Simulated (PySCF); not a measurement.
## Ra⁸⁴⁺ (radium, charge +84) across methods

[He] 2s2, closed-shell 1S. Calculation: PySCF 2.14, in an uncontracted even-tempered set (18 s from 73 bohr⁻², ratio 2.2; 8 p from 110 bohr⁻², ratio 2.4; 5 d from 330 bohr⁻², ratio 2.4; 5 f from 500 bohr⁻², ratio 2.4; 4 g from 750 bohr⁻², ratio 2.4); the spin-free X2C one-electron Hamiltonian (Gaussian nucleus). The B2PLYP total includes its PT2 part (frozen core); its orbital energies are those of the SCF part.

```csv
method,E (hartree),mean ε 1s (eV),mean ε 2s (eV),Σ⟨r²⟩ (bohr²),⟨S²⟩
LDA,-10831.08,-115175.9,-28920.6,0.008606,0.000
UHF,-10840.81391,-116029.9,-29100.6,0.008598,0.000
r2SCAN,-10842.06,-115359.5,-28954.3,0.008599,0.000
M06-L,-10841.67,-115365.8,-28955.0,0.008594,0.000
PBE,-10843.24,-115284.7,-28944.3,0.008597,0.000
B2PLYP,-10842.43,-115683.7,-29028.7,0.008597,0.000
PBE0,-10842.65,-115471.1,-28983.7,0.008597,0.000
```
